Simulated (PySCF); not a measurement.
CH3O3S, SMILES S([O-])(=O)(C)=O, charge -1. Atoms are numbered in the order given.

```xyz
8

O     -1.2482     0.7206    -0.5427
S      0.0000     0.0000    -0.1704
O      0.0000    -1.4413    -0.5427
O      1.2482     0.7206    -0.5427
C      0.0000     0.0000     1.6361
H     -0.9027    -0.5212     1.9785
H      0.0000     1.0424     1.9785
H      0.9027    -0.5212     1.9785
```
Charge -1, spin multiplicity 1.

The structure is a stationary point at PBE0-D3(BJ)/def2-SVPD.

The numbers are results of PBE/def2-SVPD (PySCF), not measurements.

ESP charges are fitted to the potential on shells at 1.4 to 2.0 van der Waals radii. Atomic charges (e):

```tsv
atom	IAO	meta-Löwdin	ESP fit
O1	-0.96	-0.90	-0.70
S2	2.11	1.89	1.27
O3	-0.96	-0.90	-0.70
O4	-0.96	-0.90	-0.70
C5	-0.65	-0.51	-0.63
H6	0.14	0.11	0.15
H7	0.14	0.11	0.15
H8	0.14	0.11	0.15
```
